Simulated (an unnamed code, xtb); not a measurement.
## Redistribution: C2H4F2 + C3H6FI → CHF2I + C4H9F

Species: C2H4F2 (1,1-difluoroethane) `CC(F)F`, singlet; C3H6FI `CC(I)CF`, singlet; CHF2I (difluoroiodomethane) `FC(F)I`, singlet; C4H9F `CC(C)CF`, singlet. The partners trade CH3 for I; both sit on C, so the bond types are kept.

Shapes, held fixed at every level: PBE0-D4/def2-TZVP. Flexible molecules stand in one conformer, not always the lowest. Programs: unnamed code, xtb 6.7.1. Electronic energies: no zero-point or thermal term.

Question: Estimate ΔE of this reaction.

Answer: The highest level, CCSD(T)/def2-TZVPP, gives ΔE = +43.1 kJ/mol; the levels span +28.0 to +49.9. The column of differences is taken from that level and isn't an error. No measured value is set beside it here. For atoms past krypton def2 sets carry core potentials with scalar relativity. Outer-core shells of I are correlated, in sets that cover them unevenly.

```tsv
level	kind	ΔE (kJ/mol)	less CCSD(T)/def2-TZVPP
GFN2-xTB	semi-empirical	+28.0	-15.1
HF/def2-TZVPP	Hartree–Fock	+49.9	+6.8
PBE-D4/def2-TZVPP	GGA	+31.1	-12.0
r2SCAN-D4/def2-TZVPP	meta-GGA	+35.0	-8.1
B3LYP-D4/def2-TZVPP	global hybrid	+37.3	-5.8
PBE0-D4/def2-TZVPP	global hybrid	+37.2	-5.9
wB97M-V/def2-TZVPP	range-separated hybrid	+38.7	-4.4
MP2/def2-TZVPP	perturbation theory	+46.2	+3.1
CCSD(T)/def2-TZVPP	coupled cluster or CI	+43.1	0.0
```

The unnamed code was a development build.
